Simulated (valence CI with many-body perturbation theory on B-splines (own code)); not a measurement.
E1 transitions of Ra LXXVI

Method: valence CI with perturbative core correlation (CI+MBPT): three valence electrons over a frozen Dirac-Fock core [Ne], radial functions for each j: 11 s, 11 p, 10 d, 8 f, 5 g, 2 h, with the one-electron correlation potential Σ1, the two-electron term Σ2, the three-electron term Σ3, Breit, model QED; selected CI, second order for the rest, scaled by the run's own slope (own B-spline code, finite nucleus).

The last digits are not significant, and no measured levels were compared; by estimate large intervals hold to a few tenths of a per cent, small ones and those within an open d or f shell to about a per cent.

Lines 201 to 250 of 579 in falling wavelength, among levels below 40843 × 10³ cm⁻¹, chosen from the strongest by gf and those to the six lowest levels. Wavelengths and rates use the calculated energies. Electric multipoles are in the length gauge with retardation, E1 and E2 with the static RPA response of the core. Weak lines are less certain than strong ones. Lines between different terms over intervals too small for the method are left out, as are lines whose strength nearly cancels.

Levels are named by their leading jj configuration (3d3/2^4 stands for four electrons in 3d with j = 3/2), which in mixed levels can hold well under half, so a name can repeat and another be missing. Letters in brackets count levels of one name in rising energy.

```csv
λ vac (Å),Upper,Lower,A (s⁻¹),S (a.u.) with core polarisation,S without
24.83,(3p3/2 3d5/2^2) J=3/2 [b],(3p3/2^2 3d5/2) J=1/2,3.01e+11,9.09e-03,9.19e-03
24.80,(3s 3p1/2 3d5/2) J=5/2 [b],(3s 3p1/2 3p3/2) J=3/2 [a],6.23e+09,2.81e-04,2.84e-04
24.59,(3s 3p1/2 3d5/2) J=3/2,(3s 3p1/2 3p3/2) J=3/2 [a],7.63e+10,2.24e-03,2.26e-03
20.01,(3s^2 3p3/2) J=3/2,(3s 3p1/2^2) J=1/2,3.46e+09,5.47e-05,5.53e-05
17.27,(3p1/2^2 3d3/2) J=3/2,(3s^2 3p3/2) J=3/2,4.34e+08,4.42e-06,4.47e-06
12.23,(3p3/2^2 3d5/2) J=7/2,(3s 3p3/2 3d5/2) J=5/2 [b],2.70e+12,1.95e-02,1.97e-02
12.10,(3p3/2 3d3/2 3d5/2) J=7/2 [a],(3s 3d3/2 3d5/2) J=7/2 [b],1.01e+12,7.03e-03,7.12e-03
12.05,(3p3/2 3d5/2^2) J=5/2 [a],(3s 3d5/2^2) J=3/2,2.96e+12,1.54e-02,1.55e-02
12.05,(3s 3p1/2 3p3/2) J=3/2 [a],(3s^2 3p1/2) J=1/2,7.20e+10,2.49e-04,2.52e-04
12.01,(3p3/2^2 3d5/2) J=1/2,(3s 3p3/2 3d5/2) J=3/2 [b],4.74e+12,8.11e-03,8.21e-03
12.00,(3p3/2 3d3/2 3d5/2) J=3/2 [a],(3s 3d3/2 3d5/2) J=3/2 [b],2.06e+12,7.03e-03,7.11e-03
12.00,(3p3/2 3d3/2 3d5/2) J=5/2 [b],(3s 3d3/2 3d5/2) J=3/2 [b],1.02e+12,5.20e-03,5.27e-03
11.99,(3p3/2^2 3d3/2) J=1/2,(3s 3p3/2 3d3/2) J=1/2 [c],5.82e+12,9.91e-03,1.00e-02
11.97,(3s 3p3/2 3d5/2) J=5/2 [a],(3s^2 3d5/2) J=5/2,1.72e+12,8.74e-03,8.85e-03
11.97,(3p3/2 3d5/2^2) J=5/2 [a],(3s 3d5/2^2) J=7/2,2.59e+12,1.32e-02,1.33e-02
11.96,(3p1/2 3p3/2 3d5/2) J=7/2 [a],(3s 3p1/2 3d5/2) J=5/2 [b],5.53e+11,3.74e-03,3.78e-03
11.94,(3p3/2 3d5/2^2) J=7/2 [a],(3s 3d5/2^2) J=7/2,1.71e+12,1.15e-02,1.16e-02
11.92,(3p3/2^2 3d5/2) J=7/2,(3s 3p3/2 3d5/2) J=7/2 [b],2.19e+12,1.46e-02,1.48e-02
11.92,(3p3/2^2 3d5/2) J=9/2,(3s 3p3/2 3d5/2) J=7/2 [b],9.63e+12,8.05e-02,8.15e-02
11.92,(3p3/2 3d3/2 3d5/2) J=5/2 [a],(3s 3d3/2 3d5/2) J=5/2 [b],8.67e+11,4.35e-03,4.40e-03
11.90,(3p3/2 3d3/2 3d5/2) J=5/2 [b],(3s 3d3/2 3d5/2) J=5/2 [b],3.67e+12,1.83e-02,1.86e-02
11.89,(3p3/2 3d5/2^2) J=9/2,(3s 3d5/2^2) J=7/2,3.17e+12,2.63e-02,2.66e-02
11.89,(3s 3p3/2^2) J=5/2,(3s^2 3p3/2) J=3/2,3.24e+12,1.62e-02,1.64e-02
11.88,(3p3/2^2 3d3/2) J=7/2,(3s 3p3/2 3d3/2) J=5/2 [b],1.47e+13,9.70e-02,9.82e-02
11.87,(3p3/2 3d3/2 3d5/2) J=9/2 [a],(3s 3d3/2 3d5/2) J=7/2 [a],5.82e+12,4.80e-02,4.86e-02
11.86,(3p3/2^2 3d3/2) J=3/2 [a],(3s 3p3/2 3d3/2) J=3/2 [b],3.43e+12,1.13e-02,1.14e-02
11.85,(3p1/2 3p3/2^2) J=3/2,(3s 3p1/2 3p3/2) J=1/2,5.37e+12,1.77e-02,1.79e-02
11.85,(3p1/2 3p3/2 3d5/2) J=3/2 [a],(3s 3p1/2 3d5/2) J=3/2,3.89e+12,1.28e-02,1.29e-02
11.85,(3p3/2 3d5/2^2) J=5/2 [a],(3s 3d5/2^2) J=5/2,3.53e+12,1.74e-02,1.76e-02
11.84,(3p3/2 3d3/2 3d5/2) J=11/2,(3s 3d3/2 3d5/2) J=9/2,1.26e+13,1.24e-01,1.26e-01
11.82,(3p3/2 3d3/2 3d5/2) J=7/2 [b],(3s 3d3/2 3d5/2) J=5/2 [b],5.74e+12,3.75e-02,3.79e-02
11.82,(3p3/2 3d3/2 3d5/2) J=7/2 [b],(3s 3d3/2 3d5/2) J=7/2 [b],4.62e+12,3.01e-02,3.05e-02
11.82,(3p3/2 3d5/2^2) J=7/2 [a],(3s 3d5/2^2) J=5/2,6.51e+12,4.25e-02,4.30e-02
11.82,(3p1/2 3p3/2 3d5/2) J=7/2 [a],(3s 3p1/2 3d5/2) J=7/2,6.30e+11,4.11e-03,4.16e-03
11.80,(3p3/2 3d5/2^2) J=11/2,(3s 3d5/2^2) J=9/2,8.41e+12,8.19e-02,8.30e-02
11.80,(3s 3p3/2 3d5/2) J=3/2 [a],(3s^2 3d5/2) J=5/2,1.14e+12,3.70e-03,3.75e-03
11.79,(3p1/2 3p3/2^2) J=5/2,(3s 3p1/2 3p3/2) J=3/2 [b],2.97e+12,1.44e-02,1.46e-02
11.79,(3p3/2 3d3/2 3d5/2) J=7/2 [a],(3s 3d3/2 3d5/2) J=7/2 [a],5.44e+11,3.51e-03,3.56e-03
11.77,(3p3/2 3d3/2^2) J=5/2,(3s 3d3/2^2) J=5/2,2.67e+12,1.29e-02,1.31e-02
11.77,(3p3/2 3d5/2^2) J=3/2 [a],(3s 3d5/2^2) J=1/2,4.89e+12,1.57e-02,1.59e-02
11.76,(3p3/2 3d3/2^2) J=7/2,(3s 3d3/2^2) J=5/2,1.51e+13,9.70e-02,9.83e-02
11.76,(3p3/2 3d5/2^2) J=1/2,(3s 3d5/2^2) J=3/2,9.13e+12,1.46e-02,1.48e-02
11.76,(3p3/2^2 3d5/2) J=5/2 [a],(3s 3p3/2 3d5/2) J=3/2 [b],7.37e+12,3.55e-02,3.59e-02
11.76,(3p1/2 3p3/2 3d5/2) J=5/2 [a],(3s 3p1/2 3d5/2) J=5/2 [b],3.19e+12,1.53e-02,1.55e-02
11.75,(3p3/2^2 3d3/2) J=5/2,(3s 3p3/2 3d3/2) J=3/2 [b],9.45e+12,4.54e-02,4.60e-02
11.74,(3p3/2 3d3/2 3d5/2) J=7/2 [a],(3s 3d3/2 3d5/2) J=5/2 [a],5.06e+12,3.24e-02,3.28e-02
11.74,(3p1/2 3p3/2 3d5/2) J=9/2,(3s 3p1/2 3d5/2) J=7/2,3.57e+12,2.85e-02,2.88e-02
11.73,(3p1/2 3p3/2 3d3/2) J=5/2 [a],(3s 3p1/2 3d3/2) J=5/2,1.67e+12,7.99e-03,8.09e-03
11.73,(3p3/2 3d3/2 3d5/2) J=5/2 [c],(3s 3d3/2 3d5/2) J=3/2 [b],3.01e+12,1.44e-02,1.46e-02
11.73,(3p3/2 3d3/2 3d5/2) J=7/2 [b],(3s 3d3/2 3d5/2) J=9/2,1.54e+12,9.84e-03,9.96e-03
```

Timing: the calculation behind this needed 1.7 min of wall time on one thread of Arm Neoverse N1. The host was shared with other jobs.
